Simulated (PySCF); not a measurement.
[Hf(ox)]2+ at several levels of theory

Computed with PySCF 2.14.0 (density fitting, no spin-orbit coupling) at the geometry relaxed with PBE0:

```xyz
7
[Hf(ox)]2+ (singlet)
Hf    0.0000    0.0000   -0.7337
O     1.2133    0.0000    0.6448
O    -1.2133    0.0000    0.6448
C     0.7826    0.0000    2.0606
C    -0.7826    0.0000    2.0606
O     1.5039    0.0000    2.9574
O    -1.5039    0.0000    2.9574
```

```
level                                              basis    state  HOMO (eV)  gap (eV)  charge on Hf1 (e)  dipole about the centre of mass (D)  largest force component (eV/Å)
 PBE0     Hf def2-SVP with ECP60, O def2-SVP, C def2-SVP  singlet     -19.10      3.89               1.85                                 5.91                            0.01
 BP86                                           the same  singlet     -17.85      1.98               1.72                                 4.77                            1.39
 PBE0  Hf def2-TZVP with ECP60, O def2-TZVP, C def2-TZVP  singlet     -18.97      3.86               1.93                                 6.03                            0.82
```

Charges are Mulliken's, which hang on the basis. The relaxation used the grid (50, 194), these runs (75, 302) or, all-electron (x2c bases, spin-free X2C Hamiltonian), (99, 590).

Question: What does M06-L with Hf def2-SVP with ECP60, O def2-SVP, C def2-SVP give here?

Answer: state singlet, HOMO (eV) -17.95, gap (eV) 2.78, charge on Hf1 (e) 1.91, dipole about the centre of mass (D) 5.81, largest force component (eV/Å) 0.92. Time: 8.7 s on 2 threads of Arm Neoverse V2, on a shared host, from an already converged density.

In the first row's basis the gap widens with exact exchange: 2.0 to 2.8 eV for BP86, M06-L (none); 3.9 eV for PBE0 (a fixed share).
